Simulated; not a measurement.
As, 33 electrons, occupied as [Ar] 3d10 4s2 4p3. Method: scalar-relativistic Kohn-Sham, MS2 meta-GGA, spin-polarised, spherical densities, finite nucleus; open shells are filled with parallel spins first; meta-GGA in the generalised Kohn-Sham scheme; Fermi nuclear charge, rms radius 4.0968 fm; computed with a radial shooting solver on a logarithmic mesh with Libxc functionals.

Local quantities along the radius. ELF = 1/(1 + alpha^2) is the electron localisation function; alpha = (tau - tau_W)/tau_unif compares the Pauli kinetic energy density with that of the uniform gas (summed over spins). tau is taken from the large components.

r (bohr),ELF,alpha
0.001739,1.000,0.01856
0.0023,1.000,0.01881
0.003019,1.000,0.01954
0.003995,1.000,0.02091
0.005244,0.999,0.02311
0.006938,0.999,0.02675
0.00918,0.999,0.03270
0.01205,0.998,0.04249
0.01594,0.996,0.06077
0.02093,0.991,0.09586
0.02769,0.970,0.1753
0.03635,0.885,0.3611
0.04809,0.600,0.8168
0.06312,0.320,1.457
0.08352,0.344,1.381
0.1096,0.615,0.7908
0.1451,0.790,0.5150
0.1904,0.725,0.6161
0.2519,0.339,1.397
0.3333,0.280,1.605
0.4375,0.637,0.7557
0.5789,0.777,0.5354
0.7598,0.680,0.6863
1.005,0.340,1.393
1.32,0.204,1.974
1.746,0.566,0.8758
2.292,0.826,0.4586
3.032,0.778,0.5347
3.98,0.505,0.9904
5.266,0.141,2.471
6.912,0.014,8.507
9.146,0.000,51.17

On this mesh the ELF has minima near r = 0.073, 0.29, 1.3 bohr, which separate the shells, and maxima near 0.0017 (1.00), 0.17 (0.79), 0.58 (0.78), 2.3 (0.83).

Self-consistent cycle (total energy in hartree, residual of the potential): 1: -2259.518124, 3e+00; 2: -2260.506085, 2e+00; 3: -2260.883070, 6e-01; 4: -2260.904336, 8e-02; 5: -2260.905753, 5e-02; 6: -2260.906156, 5e-03; 7: -2260.906127, 1e-03; 8: -2260.906126, 7e-04; 9: -2260.906128, 4e-05; 10: -2260.906127, 3e-06.

The run behind this took 0.13 s on one thread of Arm Neoverse V2. The host was shared, so the time is rough.
